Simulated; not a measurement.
The numbers below are computed, except where a source is named.
All-electron atom: Bh3+ in [Rn] 5f14 6d3 7p1 (not the ground configuration).

Level of theory: scalar-relativistic Kohn-Sham, r2SCAN, spin-unpolarised, spherical densities, finite nucleus; meta-GGA in the generalised Kohn-Sham scheme; Fermi nuclear charge, rms radius 5.97 fm (estimated from 0.836 A^(1/3) + 0.57 fm) (a radial shooting solver on a logarithmic mesh with Libxc functionals).

Energy parts (hartree):
| part | energy |
|---|---|
| total | -41482.6029 |
| kinetic | 52912.7100 |
| electron-nucleus | -108648.1512 |
| Hartree | 14876.6896 |
| exchange-correlation | -623.8513 |

Orbitals (lengths in bohr, moments of r in powers of bohr; <r^-3> diverges for s and p1/2; r(max) is where P^2 peaks; r(90%) holds 90 % of the orbital's charge):
| orbital | occ. | eigenvalue (hartree) | r(90%) | <r> | r(max) | <r^-3> |
|---|---|---|---|---|---|---|
| 1s | 2 | -6249.975 | 0.0202 | 0.01069 | 0.005937 | - |
| 2s | 2 | -1246.812 | 0.0707 | 0.04482 | 0.03746 | - |
| 2p | 6 | -966.4551 | 0.0725 | 0.04411 | 0.03389 | 93310 |
| 3s | 2 | -331.2027 | 0.172 | 0.1164 | 0.1076 | - |
| 3p | 6 | -255.6626 | 0.187 | 0.1246 | 0.1146 | 24110 |
| 3d | 10 | -205.0687 | 0.177 | 0.1146 | 0.09472 | 2256 |
| 4s | 2 | -93.13679 | 0.355 | 0.2488 | 0.2385 | - |
| 4p | 6 | -68.58889 | 0.397 | 0.2754 | 0.2629 | 6859 |
| 4d | 10 | -49.22189 | 0.419 | 0.2845 | 0.2655 | 601.7 |
| 4f | 14 | -30.58178 | 0.415 | 0.2720 | 0.2254 | 140.3 |
| 5s | 2 | -23.79420 | 0.701 | 0.4983 | 0.4802 | - |
| 5p | 6 | -15.80873 | 0.808 | 0.5705 | 0.5435 | 1853 |
| 5d | 10 | -8.91859 | 0.938 | 0.6493 | 0.6001 | 141.3 |
| 5f | 14 | -2.57379 | 1.27 | 0.8259 | 0.6845 | 21.67 |
| 6s | 2 | -4.85996 | 1.49 | 1.053 | 0.9774 | - |
| 6p | 6 | -2.84101 | 1.87 | 1.310 | 1.184 | 331.3 |
| 6d | 3 | -1.23915 | 2.73 | 1.847 | 1.563 | 14.96 |
| 7p | 1 | -0.80727 | 4.48 | 3.179 | 2.923 | 49.68 |

The highest occupied level is 7p at -21.967 eV. Summed over all electrons, <r^2> = 58.70 bohr^2, which gives a Langevin (diamagnetic) susceptibility term of -46.5 x 10^-6 cm^3/mol. The electron density at the nucleus is 2.566e+07 e/bohr^3 (large components only). The density falls to 0.001 e/bohr^3 at r = 4.22 bohr.

The run behind this took 0.22 s on one thread (processor not recorded).
